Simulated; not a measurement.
Results of a calculation; reference values are marked as such.
Exchange energies: the exact (Fock) value of the Kohn-Sham orbitals and density-functional approximations, as 100 (|E| - |E exact|)/|E exact|, negative where the magnitude is too small. Species: Hg [Hg]; Ag+ [Kr] 4d10; Po+ [Hg] 6p3. Code: a radial shooting solver on a logarithmic mesh with Libxc functionals. Model: non-relativistic Kohn-Sham, PBE, spin-polarised, spherical densities, point nucleus. Every spin shell is full or empty, so the densities are truly spherical. Functionals are evaluated on that one density, not self-consistently.

| functional | Hg | Ag+ | Po+ |
|---|---|---|---|
| exact (hartree) | -345.057 | -143.764 | -372.978 |
| LDA | -3.77 | -4.96 | -3.75 |
| PBE | -0.32 | -0.41 | -0.37 |
| PBEsol | -1.77 | -2.30 | -1.79 |
| OPTX | +1.92 | +1.19 | +1.92 |
| WC | -0.59 | -0.87 | -0.64 |
| B86b | +0.03 | +0.02 | -0.03 |
| G96 | +0.49 | +0.36 | +0.44 |
| EV93 | -0.49 | -0.23 | -0.55 |
| APBE | +0.27 | +0.34 | +0.21 |
| TPSS | -0.40 | -0.24 | -0.46 |
| revTPSS | -0.88 | -0.89 | -0.92 |
| TASK | -1.81 | -2.26 | -1.80 |

Timing: 3 timed runs behind this needed 0.23 to 0.33 s of wall time each, on one thread (processor not recorded).
